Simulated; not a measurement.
Born–Oppenheimer molecular dynamics of CH4FNO2Si (10 atoms, charge 0, multiplicity 1). It starts at the highest image of a converged band. Of that band: Neighbouring images differ by up to 1.3 eV, so the band resolves the path poorly. A vibrational analysis at the climbing image gives one clearly imaginary mode, 1244i cm⁻¹: a first-order saddle point.

Level of theory: UKS PBE-D4/6-31G.

```json
{
 "ensemble": "NVE (velocity Verlet)",
 "time step": "0.5 fs",
 "steps asked": "129",
 "starting velocities drawn for": "300 K",
 "seed": "11395"
}
```

First frame:

```xyz
10
Properties=species:S:1:pos:R:3
O -1.368 -2.133 0.085
Si -0.120 -1.198 -0.663
N 0.936 0.080 0.416
C 0.201 1.200 -0.144
F -0.516 1.895 0.902
O -0.699 0.518 -1.027
H -2.113 -1.681 0.550
H 1.485 -0.871 -0.717
H 1.493 0.167 1.269
H 0.784 1.971 -0.668
```

Task: How far do the bonds stretch over the last three quarters of this one trajectory? (Pairs bonded in most of those frames.)

Result: 
```json
{"bond": "O1–Si2", "mean (Å)": "1.752", "spread (Å)": "0.036", "shortest": "1.70", "longest": "1.81"}
{"bond": "O1–H7", "mean (Å)": "0.995", "spread (Å)": "0.028", "shortest": "0.95", "longest": "1.05"}
{"bond": "Si2–O6", "mean (Å)": "1.995", "spread (Å)": "0.098", "shortest": "1.79", "longest": "2.12"}
{"bond": "N3–C4", "mean (Å)": "1.508", "spread (Å)": "0.098", "shortest": "1.36", "longest": "1.65"}
{"bond": "N3–H8", "mean (Å)": "1.078", "spread (Å)": "0.104", "shortest": "0.91", "longest": "1.25"}
{"bond": "N3–H9", "mean (Å)": "1.044", "spread (Å)": "0.037", "shortest": "0.97", "longest": "1.11"}
{"bond": "C4–F5", "mean (Å)": "1.474", "spread (Å)": "0.025", "shortest": "1.43", "longest": "1.51"}
{"bond": "C4–O6", "mean (Å)": "1.388", "spread (Å)": "0.052", "shortest": "1.31", "longest": "1.47"}
{"bond": "C4–H10", "mean (Å)": "1.111", "spread (Å)": "0.033", "shortest": "1.05", "longest": "1.16"}
```

Mean temperature of the second half: 1391 K. The conserved energy stayed within 0.84 meV per atom of its start (net change -0.61 meV per atom), so the integration is sound. The system heated up, since it started high on the potential surface and ran downhill. A run of 0.065 ps of so small a system gives no equilibrium averages. The orbitals stay closed-shell, which can raise the energy where a bond breaks towards radicals; this wasn't checked here. Limits of this set-up: no polarisation functions.

The run took 4.5 min on 2 threads of Arm Neoverse V2, on a shared host, peak memory 0.15 GiB.
